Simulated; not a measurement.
Question: Neutral livermorium, 116 electrons, occupied as [Rn] 5f14 6d10 7s2 7p4 (a chosen configuration; the ground configuration is not known). All-electron calculation, Dirac Kohn-Sham, SOGGA, spin-unpolarised, spherical densities, finite nucleus; open shells are shared between the two j in proportion to 2j + 1; Fermi nuclear charge, rms radius 6.12 fm (estimated from 0.836 A^(1/3) + 0.57 fm). Program: a radial shooting solver on a logarithmic mesh with Libxc functionals. Some entries of the table are withheld. Estimate them.

orbital     occ.  eigenvalue (eV)  <r^2> (bohr^2)
1s1/2          2              (1)       0.0001239
2s1/2          2        -43636.10        0.001744
2p1/2          2        -42712.52        0.001095
2p3/2          4        -29401.30        0.002242
3s1/2          2        -11796.70         0.01165
3p1/2          2        -11305.07             (2)
3p3/2          4        -8066.327             (3)
3d3/2          4        -7257.230         0.01168
3d5/2          6        -6730.845         0.01317
4s1/2          2        -3436.371         0.05238
4p1/2          2              (4)         0.05036
4p3/2          4              (5)         0.07414
4d3/2          4        -1855.605         0.06988
4d5/2          6        -1711.157         0.07649
4f5/2          6        -1191.784         0.06464
4f7/2          8        -1148.782         0.06750
5s1/2          2        -929.0642          0.2000
5p1/2          2              (6)          0.2053
5p3/2          4              (7)          0.2974
5d3/2          4              (8)          0.3299
5d5/2          6              (9)          0.3609
6s1/2          2        -188.2743          0.7943
6p1/2          2        -144.1553            (10)
5f5/2          6        -128.0660          0.4656
5f7/2          8        -119.5348          0.4876
6p3/2          4         -81.3975            (11)
6d3/2          4         -29.0266           2.105
6d5/2          6         -23.4451           2.413
7s1/2          2         -20.9223           4.358
7p1/2    1.33333         -10.4307           6.227
7p3/2    2.66667          -3.9811           12.92

Answer: 
(1) 1s1/2 eigenvalue (eV): -210915.3
(2) 3p1/2 <r^2> (bohr^2): 0.01006
(3) 3p3/2 <r^2> (bohr^2): 0.01603
(4) 4p1/2 eigenvalue (eV): -3186.334
(5) 4p3/2 eigenvalue (eV): -2252.430
(6) 5p1/2 eigenvalue (eV): -813.6894
(7) 5p3/2 eigenvalue (eV): -538.9222
(8) 5d3/2 eigenvalue (eV): -368.8943
(9) 5d5/2 eigenvalue (eV): -331.0757
(10) 6p1/2 <r^2> (bohr^2): 0.8857
(11) 6p3/2 <r^2> (bohr^2): 1.372

The calculation behind this took 0.21 s (wall time) on one thread (processor not recorded).
